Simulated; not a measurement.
The gradient vanishes at this geometry of Zn(Me)2.

```xyz
9

Zn    -0.9047     0.8066    -0.9173
C      1.1548     0.1086    -0.9462
H      1.1788    -0.9311    -0.6364
H      1.6775     0.7837    -0.2739
H      1.3784     0.2694    -1.9990
C     -1.0846    -0.1714     1.0179
H     -1.1845    -1.2263     0.7769
H     -2.0054     0.2948     1.3627
H     -0.2104     0.0657     1.6153
```
Charge 0, spin multiplicity 3.

Q: Is this stationary point a minimum or a saddle point for PBE0/def2-TZVP, unrestricted? Give the evidence from the Hessian.

A: Minimum. Modes (cm⁻¹): 64, 74, 160, 163, 320, 521, 572, 580, 588, 885, 1018, 1406 (the lowest ones). At this level the state lies 69.6 kcal/mol above the end found at multiplicity 1. At this point <S²> = 2.01.
